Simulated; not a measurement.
Reaction (hydrogenolysis of a C–B bond): `C[SiH2]C(F)BF` + H₂ → `C[SiH2]CF` + `BF`

Computed with an electronic-structure code on PBE0-D4/def2-TZVP structures; ΔE is electronic, products minus reactants. CBS: MP2 limit from def2 TZ/QZ plus the TZ coupled-cluster correction, frozen cores. This one scheme is used for every species. DFT in def2-TZVPP. B3LYP here is the variant with VWN-RPA as its local correlation; programs differ in this. One conformer a species, not always the lowest.

```
             level  ΔE (kJ/mol)  difference from CCSD(T)/CBS
         r2SCAN-D4          3.3                          9.5
           PBE0-D4         -1.8                          4.4
          B3LYP-D4         -5.0                          1.2
           ωB97X-V         -5.8                          0.4
           ωB97M-V         -2.6                          3.6
            B2PLYP        -11.7                         -5.5
               PBE         -2.3                          3.9
            r2SCAN          1.6                          7.8
              PBE0         -7.2                         -1.0
     HF/def2-TZVPP        -33.7                        -27.5
SCS-MP2/def2-TZVPP        -12.8                         -6.6
CCSD(T)/def2-TZVPP         -7.9                         -1.7
     HF/def2-QZVPP        -34.4                        -28.2
    MP2/def2-QZVPP         -4.8                          1.4
SCS-MP2/def2-QZVPP        -12.1                         -5.9
      HF/CBS(def2)        -34.5                        -28.3
       CCSD(T)/CBS         -6.2                            0
```

Largest T1 diagnostic among the species: 0.013.

The D4 term adds +9.6 kJ/mol with B3LYP and +5.3 kJ/mol with PBE0; it sums over pairs of atoms, weighted by their polarisabilities, and B3LYP, whose exchange is more repulsive, gets the larger term. In def2-TZVPP, CCSD(T) changes the Hartree–Fock value by +25.8 kJ/mol (the triples alone add +5.0 kJ/mol) and MP2 changes it by +28.2 kJ/mol.

CCSD(T)/CBS has its own doubt, a few kJ/mol and more with outer-core shells, so smaller differences from it don't rank the levels.

Wall times of runs on species here (2 to 13 atoms): B97M-V/def2-TZVPP single point (3 runs), 0.15 to 13 s each on 2 threads; CCSD(T)/def2-QZVPP single point (2 runs), 0.15 to 4.8 s each on 2 threads; wB97X-V/def2-TZVPP single point (4 runs), 0.15 to 12 s each on 2 threads, plus one NVIDIA H100 GPU for one of the runs; MP2/def2-QZVPP single point (2 runs), 14 to 37 s each on 2 threads, plus one NVIDIA H100 GPU for one of the runs. They ran on AMD EPYC 7R13 or Arm Neoverse V1 (where recorded). Some hosts and some GPUs were shared, and the program was a development build.
